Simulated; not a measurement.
Ac25+, 64 electrons, occupied as [Kr] 4d10 4f14 5s2 5p2.

Method: scalar-relativistic Kohn-Sham, LDA (Slater exchange, VWN5 correlation), spin-polarised, spherical densities, finite nucleus; open shells are filled with parallel spins first (spin-orbit coupling, left out, can overturn this in heavy ions); Fermi nuclear charge, rms radius 5.6697 fm; computed with a radial shooting solver on a logarithmic mesh with Libxc functionals.

Energy parts (hartree):
total: -25424.2620
kinetic: 29508.3905
electron-nucleus: -62519.3875
Hartree: 7993.9932
exchange-correlation: -407.2582

Orbitals (lengths in bohr, moments of r in powers of bohr; r(max) is where P^2 peaks):
| orbital | occ. | eigenvalue (hartree) | <1/r> | r(max) |
|---|---|---|---|---|
| 1s up | 1 | -3952.750 | 115.6 | 0.008625 |
| 1s down | 1 | -3952.726 | 115.6 | 0.008625 |
| 2s up | 1 | -749.0316 | 27.23 | 0.05083 |
| 2s down | 1 | -749.0178 | 27.23 | 0.05083 |
| 2p up | 3 | -633.4727 | 23.16 | 0.04303 |
| 2p down | 3 | -633.4540 | 23.16 | 0.04303 |
| 3s up | 1 | -203.8803 | 10.07 | 0.1435 |
| 3s down | 1 | -203.8650 | 10.07 | 0.1435 |
| 3p up | 3 | -171.4809 | 8.918 | 0.1454 |
| 3p down | 3 | -171.4643 | 8.918 | 0.1454 |
| 3d up | 5 | -141.8626 | 8.310 | 0.1186 |
| 3d down | 5 | -141.8467 | 8.310 | 0.1186 |
| 4s up | 1 | -67.25506 | 4.409 | 0.3195 |
| 4s down | 1 | -67.22894 | 4.410 | 0.3195 |
| 4p up | 3 | -56.56598 | 3.919 | 0.3395 |
| 4p down | 3 | -56.53646 | 3.921 | 0.3395 |
| 4d up | 5 | -45.31492 | 3.556 | 0.3421 |
| 4d down | 5 | -45.28090 | 3.558 | 0.3421 |
| 4f up | 7 | -33.22893 | 3.232 | 0.2973 |
| 4f down | 7 | -33.19189 | 3.236 | 0.2972 |
| 5s up | 1 | -30.14709 | 2.126 | 0.6483 |
| 5s down | 1 | -29.99052 | 2.132 | 0.6470 |
| 5p up | 2 | -26.39302 | 1.918 | 0.7039 |
| 5p down | 0 | -26.22437 | 1.921 | 0.7027 |

The highest occupied level is 5p up at -718.19 eV. The electron density at the nucleus is 5.288e+06 e/bohr^3 (large components only). For comparison, the ionisation energy in NIST's Atomic Spectra Database is 780 eV (theoretical). In exact Kohn-Sham theory the highest level is minus the ionisation energy, but local and semilocal functionals leave it too shallow, through self-interaction and a potential that decays too fast; potentials with the right tail come closer. The spin density at the nucleus is -52.72 e/bohr^3 (1s -15.20, 2s 3.83, 3s 3.57, 4s -3.38, 5s -41.54). Summed over all electrons, <r^2> = 7.536 bohr^2, which gives a Langevin (diamagnetic) susceptibility term of -5.97 x 10^-6 cm^3/mol. Spin moment in Bohr magnetons: 2.

Cost: the run behind this took 0.21 s of wall time on one thread (processor not recorded).
